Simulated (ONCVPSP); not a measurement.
**Building the ONCV potential for Lr (LDA (Perdew-Wang 92), scalar-relativistic).**

ONCVPSP 4.0.1 input, shortened (lines: element, Z, core and valence counts, functional; n l f; lmax; l rc ep ncon nbas qcut; lloc lpopt rc5 dvloc0; l nproj debl; icmod fcfact rcfact), LDA (Perdew-Wang 92), scalar-relativistic:

```
  Lr 103.00   13    6  -001012      upf
    1    0    2.00
    2    0    2.00
    2    1    6.00
    3    0    2.00
    3    1    6.00
    3    2   10.00
    4    0    2.00
    4    1    6.00
    4    2   10.00
    4    3   14.00
    5    0    2.00
    5    1    6.00
    5    2   10.00
    5    3   13.00
    6    0    2.00
    6    1    6.00
    6    2    1.00
    7    0    2.00
    7    1    1.00
    3
    0    1.90    0.00    3    6    6.70
    1    2.15    0.00    4    8    5.70
    2    2.15    0.00    3    6    4.50
    3    1.15    0.00    4    9   15.50
    4    5    0.90    4.00
    0    3    1.40
    1    3    3.10
    2    2    3.40
    3    3    3.80
    3    3.50    1.50
```

Poles of the logarithmic derivatives, all-electron (AE) and pseudo (PS). s: poles at -2.6, 5.0 (AE) and -2.6, 5.0 (PS) Ha. p: poles at -0.9, 4.8 (AE) and -0.9, 4.8 (PS) Ha. d: poles at 1.1 (AE) and 1.1 (PS) Ha. f: poles at 1.3 (AE) and 1.3 (PS) Ha. Test radii: s 1.93, p 2.18, d 2.18, f 1.17 bohr.

* Cutoffs needed: 90 Ha and 101 Ha (the cutoffs (Ha) at which the residual kinetic energy of the hardest occupied pseudo-wave falls to 1 and 0.1 mHa per electron)
* Ghost test: ghosts flagged at negative energy: s at -307.4 eV; GHOST(+) flagged for p at 7.7 eV, d at 94.3 eV; a true bound ghost makes a file unfit for plane-wave use
* Largest excitation error: -99 meV (all-electron minus pseudo) for 5f14 6s2 6p6 6d0 7s1 7p0, out of 4 test configurations
* rms error of d²Exc/dni dnj: 3.20 mHa without and 1.00 mHa with the model core

Cost: the ONCVPSP run behind this took 6.8 s of wall time on one thread (processor not recorded).
